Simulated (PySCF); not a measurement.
Bonds (- single, = double, # triple, : aromatic): C1-O2, O2-C3, C3=O4, C3-C5, C5:O6, O6:C7, C7-Si8, C7:C9, C9:P10, P10:C5. C1 carries H11, H12, H13; Si8 carries H14, H15, H16; C9 carries H17.

Theoretical values (PySCF): GIAO PBE0/pcSseg-1 shieldings, coordinates at the GFN2-xTB level. Equivalent nuclei averaged, non-relativistic, one conformer, no solvent model.

δ = σ(ref) − σ, references computed at the same level: 13C (σ = 186.93 ppm) vs TMS.

Do the 13C shifts follow the atomic charges (in e)? Tabulate both.

Answers


| atoms | hybridisation | δ (ppm) | σ para (ppm) | Hirshfeld | IAO | Mulliken | ESP-fitted |
| --- | --- | --- | --- | --- | --- | --- | --- |
| C5 | sp2 | 195.5 | -270 | -0.02 | -0.12 | -0.16 | -0.03 |
| C7 | sp2 | 168.6 | -237 | -0.02 | -0.08 | -0.01 | -0.07 |
| C3 | sp2 | 164.9 | -229 | +0.18 | +0.50 | +0.53 | +0.72 |
| C9 | sp2 | 148.8 | -230 | -0.14 | -0.42 | -0.43 | -0.09 |
| C1 | sp3 | 50.6 | -104 | -0.03 | -0.22 | -0.03 | -0.19 |

Correlation coefficients of δ with charge over these carbons: Hirshfeld +0.19, IAO +0.28, Mulliken +0.05, ESP-fitted +0.35; with the paramagnetic shielding -0.99. Among the 4 sp2 carbons alone: Hirshfeld +0.21, IAO +0.15, Mulliken +0.10, ESP-fitted -0.09. With so few points, grouped by hybridisation, these coefficients are fragile. Charge is one influence among several: hybridisation and low-lying excitations act through the paramagnetic term.

Shifts are as computed. Against solution values, carbons near 30 ppm lie about +3 ppm off and those near 130 ppm about +5 ppm. Of 1211 compounds with measured shifts, 218 miss one by over three times the rms of a fit or turn the order of signals round; such compounds aren't used in these exercises.

Run time: the PBE0/pcSseg-1 NMR shielding run behind this (17 atoms in its input) needed 48 s of wall time on one thread of Arm Neoverse V1, with a peak memory of 0.97 GiB. The host was shared with other jobs, which can slow a run.
